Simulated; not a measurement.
Gas-phase electronic energies from the program, PBE0-D4/def2-TZVP geometries. CBS: MP2 limit from def2 TZ/QZ plus the TZ coupled-cluster correction, frozen cores. Double bonds are as drawn, so ΔE can hold a change between cis and trans. Functionals use def2-TZVPP. For Se outer-core shells are correlated without core-valence functions, which leaves a few kJ/mol of doubt a bond. Scalar relativity is left out up to krypton. Each species was taken in one conformer, which may not be the lowest.

Consider the formal exchange of groups at the Se–Se bond: `C[Se][Se]C` + `C/C=N/C` → `C/N=C\[Se]C` + `C[Se]C`.

CCSD(T)/CBS gives +58.8 kJ/mol.

Problem. Another level gave +57.4 kJ/mol. Which?
A. SCS-MP2/def2-TZVPP
B. ωB97X-V/def2-TZVPP
C. HF/def2-TZVPP
D. CCSD/def2-TZVPP

Solution. D. CCSD/def2-TZVPP 57.4, SCS-MP2/def2-TZVPP 53.2, ωB97X-V 61.7, HF/def2-TZVPP 78.3 kJ/mol.

Largest T1 diagnostic among the species: 0.012.

From PBE to PBE0 (25 % exact exchange), in def2-TZVPP and without D4, ΔE moves by +4.8 kJ/mol. In def2-TZVPP, CCSD(T) changes the Hartree–Fock value by −24.8 kJ/mol (the triples alone add −3.9 kJ/mol) and MP2 changes it by −28.7 kJ/mol.

CCSD(T)/CBS has its own doubt, a few kJ/mol and more with outer-core shells, so smaller differences from it don't rank the levels.

Wall times of runs on species here (9 to 12 atoms): PBE0-D4/def2-TZVPP single point (4 runs), 1.4 to 3 s each; PBE0-D4/def2-TZVP vibrational analysis (3 runs), 72 s to 2.5 min each. They ran on 2 to 4 threads of various AMD EPYC, Arm Neoverse and Intel Xeon processors (where recorded). Some hosts were shared, and the program was a development build.
